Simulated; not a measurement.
Results of a calculation; reference values are marked as such.
Th13+, configuration [Xe] 4f13 5d10 (not the ground configuration). Level of theory: scalar-relativistic Kohn-Sham, r2SCAN, spin-polarised, spherical densities, finite nucleus; open shells are filled with parallel spins first (spin-orbit coupling, left out, can overturn this in heavy ions); meta-GGA in the generalised Kohn-Sham scheme; Fermi nuclear charge, rms radius 5.7848 fm (a radial shooting solver on a logarithmic mesh with Libxc functionals).

Radial electron density D(r) = 4 pi r^2 rho(r):

```
   r/bohr * D(r) (the largest magnitude, 175, reaches the edge; | marks zero)
 0.001637 |           *
 0.001875 |             *
 0.002148 |               *
 0.002461 |                 *
  0.00282 |                    *
  0.00323 |                       *
 0.003672 |                          *
 0.004207 |                             *
 0.004819 |                                *
 0.005521 |                                   *
 0.006326 |                                     *
 0.007247 |                                       *
 0.008303 |                                       *
 0.009513 |                                       *
   0.0109 |                                       *
  0.01239 |                                      *
  0.01419 |                                    *
  0.01626 |                                   *
  0.01863 |                                   *
  0.02134 |                                    *
  0.02445 |                                       *
  0.02801 |                                           *
  0.03209 |                                                *
  0.03677 |                                                    *
  0.04179 |                                                      *
  0.04788 |                                                     *
  0.05485 |                                                  *
  0.06284 |                                              *
    0.072 |                                           *
  0.08249 |                                           *
   0.0945 |                                              *
   0.1083 |                                                  *
    0.124 |                                                    *
    0.141 |                                                 *
   0.1615 |                                         *
   0.1851 |                                  *
    0.212 |                              *
   0.2429 |                                *
   0.2783 |                                   *
   0.3188 |                                    *
   0.3653 |                               *
   0.4185 |                       *
   0.4756 |                *
   0.5449 |            *
   0.6243 |           *
   0.7153 |          *
   0.8195 |         *
   0.9388 |      *
    1.076 |   *
    1.232 | *
    1.412 |*
    1.605 *
    1.838 *
    2.106 *
    2.413 *
    2.765 *
```

D(r) has 4 maxima, at r = 0.00899, 0.0438, 0.121, 0.301 bohr, and minima at 0.0179, 0.0774, 0.215 bohr, inside which lie 1.85, 10.90, 29.96 electrons.

Cost: the run behind this needed 0.19 s on one thread (processor not recorded).
